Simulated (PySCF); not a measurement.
# W(H2O)(CO)5: computed shieldings and shifts

W(H2O)(CO)5, C5H2O6W, point group Cs.

Bonds: W1-O2 2.349 Å, W1-C5 1.976 Å, W1-C7 2.069 Å, W1-C9 2.057 Å, W1-C11 2.060 Å, W1-C13 2.061 Å, C5-O6 1.153 Å, C7-O8 1.144 Å, C9-O10 1.147 Å, C11-O12 1.146 Å, C13-O14 1.146 Å. O2 carries H3, H4.

GIAO calculations in PySCF 2.14 on the PBE0-D3(BJ)/def2-SVP structure: isolated species, scalar relativity only through the core potential, equivalent atoms averaged; basis pcSseg-1 (def2-TZVP on W).

(1) Give the isotropic shieldings (ppm) with KT2, PBE0.

(2) And the chemical shifts, against references computed in the same way?

(3) Which part of the shielding of O6 depends on the functional?

## Answers

(1) 
```
             atoms                        environment    KT2   PBE0
                O6                 oxygen bonded to C  -78.0  -90.4
    O8/O10/O12/O14                 oxygen bonded to C  -53.9  -72.8
                O2            oxygen bonded to W, 2 H  372.7  382.9
                C5              carbon bonded to O, W  -17.3  -39.5
     C7/C9/C11/C13              carbon bonded to O, W   -4.2  -25.6
             H3/H4  hydrogen on an oxygen bonded to W  30.39  30.33
HOMO–LUMO gap (eV)                                  –   2.29   3.88
```

(2) 
```csv
atoms,"nucleus, reference",KT2,PBE0
O6,"17O, H2O",408.7,425.0
O8/O10/O12/O14,"17O, H2O",384.6,407.4
O2,"17O, H2O",-42.0,-48.4
C5,"13C, TMS",200.5,223.9
C7/C9/C11/C13,"13C, TMS",187.4,210.0
H3/H4,"1H, TMS",0.79,0.93
```

(3) Diamagnetic: KT2 402, PBE0 401 ppm; paramagnetic: KT2 -480, PBE0 -491 ppm. The diamagnetic part, set mainly by inner electrons, hardly moves; the paramagnetic part goes with low-lying magnetically allowed excitations and carries the spread.

W is described by an effective core potential, so it has no shielding of its own here; spin–orbit effects on the atoms bonded to it, which can be large, are absent, and the values of these neighbours are rough. Unscaled 17O shifts of doubly bonded oxygen tend to come out too high, by tens of ppm or more. Experimental scales use liquid or dissolved standards, which lie at an offset from isolated H2O (liquid H2O: subtract about 36 ppm).

Wall time of the runs with 14 atoms in the input: PBE0/pcSseg-1 W:def2-TZVP NMR shielding, 2.6 min; KT2/pcSseg-1 W:def2-TZVP NMR shielding, 4.5 min. They ran on one thread of AMD EPYC. Each time covers all that its run computed. The hosts were shared with other jobs.
